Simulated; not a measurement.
Species: Md58+. Configuration: [Ar] 3d10 4s1 4p6 4d7 4f1 (not the ground configuration).

Calculated with a radial shooting solver on a logarithmic mesh with Libxc functionals: Dirac Kohn-Sham, PBE, spin-unpolarised, spherical densities, finite nucleus; open shells fill j = l - 1/2 first; Fermi nuclear charge, rms radius 5.89 fm (estimated from 0.836 A^(1/3) + 0.57 fm).

Energy parts (hartree):
part                       energy
total                 -33169.5234
kinetic                43678.5493
electron-nucleus      -82781.6184
Hartree                 6370.4161
exchange-correlation    -436.8704

Orbitals (lengths in bohr, moments of r in powers of bohr; r(max) is where P^2 peaks; r(90%) holds 90 % of the orbital's charge):
orbital  occ.  eigenvalue (hartree)  r(90%)    r(max)       <r^4>      <r>
1s1/2       2             -5475.274  0.0221  0.006778   1.173e-07  0.01181
2s1/2       2             -1155.571  0.0776   0.04183  0.00001506  0.04863
2p1/2       2             -1123.663  0.0665   0.02890   8.301e-06  0.03875
2p3/2       4             -897.1103  0.0818   0.03908  0.00001872  0.05027
3s1/2       2             -384.0757   0.187    0.1183   0.0005142   0.1263
3p1/2       2             -369.4393   0.179    0.1087   0.0004249   0.1177
3p3/2       4             -314.7843   0.206    0.1283   0.0007490   0.1375
3d3/2       4             -292.2752   0.183   0.09781   0.0004565   0.1178
3d5/2       6             -281.7813   0.190    0.1028   0.0005321   0.1234
4s1/2       1             -174.8973   0.366    0.2533    0.007807   0.2571
4p1/2       2             -168.2037   0.363    0.2474    0.007463   0.2519
4p3/2       4             -150.3511   0.403    0.2790     0.01145   0.2818
4d3/2       4             -140.2017   0.393    0.2622     0.01011   0.2690
4d5/2       3             -136.7573   0.403    0.2703     0.01123   0.2768
4f5/2       1             -124.8650   0.368    0.2162    0.007569   0.2488
4f7/2       0             -123.7603   0.372    0.2195    0.007929   0.2523
5s1/2       0             -99.11436   0.618    0.4578     0.06589   0.4449
5p1/2       0             -95.86343   0.621    0.4570     0.06660   0.4440
5p3/2       0             -88.20808   0.673    0.5010     0.09255   0.4832

The highest occupied level is 4f5/2 at -3397.8 eV. The density falls to 0.001 e/bohr^3 at r = 0.78 bohr. Summed over all electrons, <r^2> = 1.596 bohr^2, which gives a Langevin (diamagnetic) susceptibility term of -1.26 x 10^-6 cm^3/mol.

Run time: the run behind this took 0.13 s of wall time on one thread (processor not recorded).
